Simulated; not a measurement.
Consider the substitution at a C–O bond: `COC(S)=[Se]` + `[CH3][GeH]([OH])[SeH]` → `C[O][GeH]([CH3])[SeH]` + `OC(S)=[Se]`.

Program: an electronic-structure code. Geometries: PBE0-D4/def2-TZVP. ΔE: electronic, gas phase. CCSD(T)/CBS is the MP2 limit (def2-TZVPP, def2-QZVPP) plus CCSD(T) − MP2 in def2-TZVPP, frozen cores. DFT in def2-TZVPP. For Ge, Se outer-core shells are correlated without core-valence functions, which leaves a few kJ/mol of doubt a bond. Scalar relativity is left out up to krypton. Each species was taken in one conformer, which may not be the lowest.

```json
{"level": "PBE-D4", "ΔE (kJ/mol)": "14.9"}
{"level": "SCS-MP2/def2-TZVPP", "ΔE (kJ/mol)": "19.9"}
```

(1) What does CCSD(T)/CBS give? (An estimate is asked.)

Largest T1 diagnostic among the species: 0.017.

## Answers

(1) The program gave: +19.6 kJ/mol. The listed levels differ from it by -4.7, 0.3 kJ/mol.

CCSD(T)/CBS has its own doubt, a few kJ/mol and more with outer-core shells, so smaller differences from it don't rank the levels.

Wall times of runs on species here: CCSD(T)/def2-TZVPP single point (4 runs), 23 s to 4.4 min each. They ran on 2 to 4 threads of various AMD EPYC and Arm Neoverse processors, plus one NVIDIA H100 GPU for one of the runs. Shared hosts and GPUs; development build.
